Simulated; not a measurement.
Program: an electronic-structure code.

Input file:

```yaml
crystal:
  periodic: [false, false, false]
  atoms:
    - { symbol: W, position_ang: [-0.204471, 0.226966, 0.293205] }
    - { symbol: F, position_ang: [-0.165673, 0.388134, 2.19474] }
    - { symbol: H, position_ang: [1.142376, -0.741277, 0.539201] }
    - { symbol: H, position_ang: [-0.188698, 1.514401, -0.812875] }
    - { symbol: F, position_ang: [-2.039257, -0.116771, 0.012699] }
    - { symbol: H, position_ang: [-0.133492, -1.244326, -0.475597] }
    - { symbol: H, position_ang: [0.843366, 0.100777, -1.028717] }
    - { symbol: "N", position_ang: [1.612505, 1.55994, 0.777088] }
    - { symbol: H, position_ang: [2.427051, 1.260899, 0.241944] }
    - { symbol: Si, position_ang: [1.249157, 3.307228, 0.533704] }
    - { symbol: H, position_ang: [1.37814, 3.586841, -0.919051] }
    - { symbol: H, position_ang: [-0.129942, 3.545522, 1.036407] }
    - { symbol: H, position_ang: [2.226141, 4.123931, 1.313688] }
    - { symbol: H, position_ang: [1.804797, 1.338834, 1.75696] }
basis:
  gaussian: { orbitals: def2-SVP }
hamiltonian:
  xc: pbe0
  dispersion: d4
neb:
  order_check: false
  images: 0
  f_tol: 0.05
  max_iterations: 8
  final_atoms:
    - { symbol: W, position_ang: [0.19180339, 0.20462586, -0.23389226] }
    - { symbol: F, position_ang: [0.68537724, 0.22600967, 2.14305614] }
    - { symbol: H, position_ang: [0.05759302, -1.3779329, 0.31404236] }
    - { symbol: H, position_ang: [-0.67465274, 1.3732909, 0.60795184] }
    - { symbol: F, position_ang: [-0.13711938, 0.23298378, -2.03452015] }
    - { symbol: H, position_ang: [-1.19817358, -0.28152711, 0.57300073] }
    - { symbol: H, position_ang: [1.61514827, -0.5876929, 0.15313993] }
    - { symbol: "N", position_ang: [1.53697227, 1.66574709, 0.35282501] }
    - { symbol: H, position_ang: [2.51555848, 1.47626459, 0.14072853] }
    - { symbol: Si, position_ang: [1.08883862, 3.3699162, 0.40755163] }
    - { symbol: H, position_ang: [0.36259433, 3.81099467, -0.82412972] }
    - { symbol: H, position_ang: [0.20878393, 3.60981757, 1.58856865] }
    - { symbol: H, position_ang: [2.34328786, 4.17516101, 0.53230707] }
    - { symbol: H, position_ang: [1.22598829, 0.95344057, 1.74276624] }
  initial_path:
    images:
      - { positions_ang: [[-0.204471, 0.226966, 0.293205], [-0.165673, 0.388134, 2.19474], [1.142376, -0.741277, 0.539201], [-0.188698, 1.514401, -0.812875], [-2.039257, -0.116771, 0.012699], [-0.133492, -1.244326, -0.475597], [0.843366, 0.100777, -1.028717], [1.612505, 1.55994, 0.777088], [2.427051, 1.260899, 0.241944], [1.249157, 3.307228, 0.533704], [1.37814, 3.586841, -0.919051], [-0.129942, 3.545522, 1.036407], [2.226141, 4.123931, 1.313688], [1.804797, 1.338834, 1.75696]] }
      - { positions_ang: [[-0.13463668, 0.15421181, 0.18307761], [-0.13936358, 0.25741419, 2.18345027], [1.3360732, -0.49648722, 0.37096184], [-0.11906047, 1.58580193, -0.55077777], [-1.97393314, -0.06934919, -0.0296187], [-0.09237822, -1.39994964, -0.33298834], [0.58783889, 0.07340303, -1.27102836], [1.5919313, 1.57978355, 0.78067806], [2.40552805, 1.27791283, 0.62672268], [1.27917369, 3.33118186, 0.48045117], [1.29210342, 3.56418759, -0.96692189], [-0.02384196, 3.66849307, 1.05609584], [2.33047828, 4.12178158, 1.12803038], [1.48208721, 1.20271363, 1.8052632]] }
      - { positions_ang: [[-0.06480235, 0.08145762, 0.07295022], [-0.11305417, 0.12669437, 2.17216055], [1.52977041, -0.25169744, 0.20272269], [-0.04942294, 1.65720286, -0.28868055], [-1.90860929, -0.02192738, -0.0719364], [-0.05126443, -1.55557329, -0.19037969], [0.33231179, 0.04602906, -1.51333971], [1.5713576, 1.5996271, 0.78426811], [2.38400509, 1.29492666, 1.01150137], [1.30919039, 3.35513572, 0.42719835], [1.20606683, 3.54153417, -1.01479278], [0.08225807, 3.79146413, 1.07578469], [2.43481557, 4.11963216, 0.94237276], [1.15937742, 1.06659325, 1.8535664]] }
      - { positions_ang: [[0.00503197, 0.00870343, -0.03717718], [-0.08674475, -0.00402544, 2.16087082], [1.72346761, -0.00690766, 0.03448353], [0.02021459, 1.72860379, -0.02658332], [-1.84328543, 0.02549442, -0.1142541], [-0.01015065, -1.71119693, -0.04777103], [0.07678468, 0.01865509, -1.75565107], [1.55078391, 1.61947065, 0.78785817], [2.36248214, 1.31194049, 1.39628005], [1.33920708, 3.37908957, 0.37394552], [1.12003025, 3.51888076, -1.06266366], [0.18835811, 3.9144352, 1.09547353], [2.53915285, 4.11748274, 0.75671514], [0.83666763, 0.93047288, 1.9018696]] }
      - { positions_ang: [[0.06728911, 0.07401091, -0.10274887], [0.17062924, 0.07265293, 2.1549326], [1.16817608, -0.46391607, 0.12766981], [-0.21140785, 1.61016616, 0.1849284], [-1.27456341, 0.09465754, -0.75434279], [-0.40615829, -1.23464033, 0.15915289], [0.58957254, -0.18346091, -1.1193874], [1.54618003, 1.63489613, 0.64284712], [2.41350759, 1.36671519, 0.97776288], [1.25575092, 3.37603178, 0.38514756], [0.86755161, 3.61625206, -0.98315235], [0.19516672, 3.81289599, 1.25983857], [2.47386452, 4.13670883, 0.68191245], [0.96644119, 0.93812878, 1.84883514]] }
      - { positions_ang: [[0.12954625, 0.13931838, -0.16832057], [0.42800324, 0.1493313, 2.14899437], [0.61288455, -0.92092449, 0.22085608], [-0.4430303, 1.49172853, 0.39644012], [-0.7058414, 0.16382066, -1.39443147], [-0.80216593, -0.75808372, 0.36607681], [1.10236041, -0.3855769, -0.48312374], [1.54157615, 1.65032161, 0.49783606], [2.46453303, 1.42148989, 0.5592457], [1.17229477, 3.37297399, 0.39634959], [0.61507297, 3.71362336, -0.90364103], [0.20197532, 3.71135678, 1.42420361], [2.40857619, 4.15593492, 0.60710976], [1.09621474, 0.94578468, 1.79580069]] }
      - { positions_ang: [[0.19180339, 0.20462586, -0.23389226], [0.68537724, 0.22600967, 2.14305614], [0.05759302, -1.3779329, 0.31404236], [-0.67465274, 1.3732909, 0.60795184], [-0.13711938, 0.23298378, -2.03452015], [-1.19817358, -0.28152711, 0.57300073], [1.61514827, -0.5876929, 0.15313993], [1.53697227, 1.66574709, 0.35282501], [2.51555848, 1.47626459, 0.14072853], [1.08883862, 3.3699162, 0.40755163], [0.36259433, 3.81099467, -0.82412972], [0.20878393, 3.60981757, 1.58856865], [2.34328786, 4.17516101, 0.53230707], [1.22598829, 0.95344057, 1.74276624]] }
```

Launched with:

```bash
$ dft run input.yaml --threads 4 --pin off --max-ram 5120MiB --backend cpu --events-out ev --progress --plain --runs-dir out
```

Q: What happens when this is run?

A: The program refused the input.

```
Error: 2 input errors — fix all and re-run
  1. invalid value for `neb.images`: must be ≥ 1; got 0
  2. invalid value for `neb.initial_path`: its number of entries is 7 where neb.images is 0 — a listed band holds both endpoints and every movable image in path order, neb.images + 2 = 2 entries, and is never re-spaced: set neb.images to 5, or list 2 entries
```

The PBE0-D4/def2-SVP path search behind this (14 atoms in its input) lasted 0.02 s of wall time on 4 threads of Arm Neoverse V2. The host was shared, and the program was a development build.
